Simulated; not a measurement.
Reactions of ClFH4O2Si2 (`O[Si](O)(F)[SiH2]Cl`).

Gas-phase electronic energies from the program, PBE0-D4/def2-TZVP geometries. CBS: MP2 limit from def2 TZ/QZ plus the TZ coupled-cluster correction, frozen cores. This one scheme is used for every species. DFT in def2-TZVPP. One conformer a species, not always the lowest.

| reaction | CCSD/CBS(def2) (eV) | B2PLYP (eV) | ωB97M-V (eV) |
| --- | --- | --- | --- |
| `O[Si](O)(F)[SiH2]Cl` + `C=C` → `C=C[SiH2][Si](O)(O)F` + HCl | 0.98 | 0.99 | 0.96 |
| `O[Si](O)(F)[SiH2]Cl` + `O[SiH2]N[SiH2]F` → `O[Si](O)(F)N[SiH2]F` + `O[SiH2][SiH2]Cl` | -0.11 | -0.08 | -0.10 |
| `O[Si](O)(F)[SiH2]Cl` + `CO[SiH](F)Cl` → `O[SiH](F)[SiH2]Cl` + `CO[Si](O)(F)Cl` | 0.13 | 0.14 | 0.13 |
| `O[Si](O)(F)[SiH2]Cl` + NH₃ → `N[Si](O)(O)F` + `[SiH3]Cl` | -0.92 | -0.92 | -0.93 |
| `O[Si](O)(F)[SiH2]Cl` + HCl → `O[Si](O)(F)Cl` + `[SiH3]Cl` | -1.19 | -1.20 | -1.22 |
| `O[Si](O)(F)[SiH2]Cl` + `C=CCC=C` → `C=C[SiH2][Si](O)(O)F` + `C=CCCl` | 1.31 | 1.28 | 1.28 |
| `O[Si](O)(F)[SiH2]Cl` + `CC1[SiH2]C1=O` → `O[SiH](O)[SiH2]Cl` + `CC1(F)[SiH2]C1=O` | 2.81 | 2.74 | 2.69 |
| `O[Si](O)(F)[SiH2]Cl` → `O[Si](O)(F)Cl` + `[SiH2]` | 2.18 | 2.19 | 2.15 |
| `O[Si](O)(F)[SiH2]Cl` + `O[SiH3]` → `O[Si](O)(F)O[SiH3]` + `[SiH3]Cl` | -1.60 | -1.57 | -1.56 |
| `O[Si](O)(F)[SiH2]Cl` → `O[Si@H](Cl)[Si@@H](O)F` | 0.26 | 0.24 | 0.24 |

**Question.** Give the CCSD(T)/CBS values in the same order. (Best estimate.)

**Answer.** The program gave: 0.95, -0.10, 0.13, -0.89, -1.16, 1.28, 2.77, 2.24, -1.55, 0.25 eV.

Largest T1 diagnostic: 0.016, for `CC1(F)[SiH2]C1=O`.

Wall-clock times of runs on species here (2 to 14 atoms): PBE0-D4/def2-TZVPP single point (23 runs), 0.2 to 12 s each on 2 to 4 threads, plus one NVIDIA H100 GPU for 2 of the runs; PBE0-D4/def2-TZVP vibrational analysis (17 runs), 0.9 s to 3.6 min each on 2 to 4 threads. They ran on various AMD EPYC, Arm Neoverse and Intel Xeon processors (where recorded). Some hosts and some GPUs were shared with other jobs. The program was a development build.
